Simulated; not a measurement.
Hf atom, closed-shell singlet (core potentials on Hf). This is an excited state: the atom's ground state is a triplet.

Input for the program:
Input:
```yaml
crystal:
  periodic: [false, false, false]
  atoms:
    - {symbol: Hf, position_ang: [0.00000000, 0.00000000, 0.00000000]}
basis:
  gaussian:
    orbitals: def2-SVP
hamiltonian:
  xc: b3lyp
```

Question: Estimate the total energy that B3LYP/def2-SVP returns for this input.

Answer: -47.8366 Eh

Question: Estimate the number of basis functions that B3LYP/def2-SVP returns for this input.

Answer: 32
